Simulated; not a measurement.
All-electron atom: neutral neon in [Ne]. Method: non-relativistic Kohn-Sham, PBEsol, spin-polarised, spherical densities, point nucleus; computed with a radial shooting solver on a logarithmic mesh with Libxc functionals.

Unscreened Slater integrals over Kohn-Sham orbitals (cm^-1). They are taken over the spin-up orbitals.

| integral | value |
|---|---|
| F0(2p,2p) | 210600 |
| F2(2p,2p) | 92098 |
| F0(2p,2s) | 215650 |
| G1(2p,2s) | 129150 |
| F0(2p,1s) | 310870 |
| G1(2p,1s) | 33374 |
| F0(2s,2s) | 222430 |
| F0(2s,1s) | 318310 |
| G0(2s,1s) | 22892 |
| F0(1s,1s) | 1304500 |

Time and hardware: the run behind this took 0.1 s of wall time on one thread (processor not recorded).
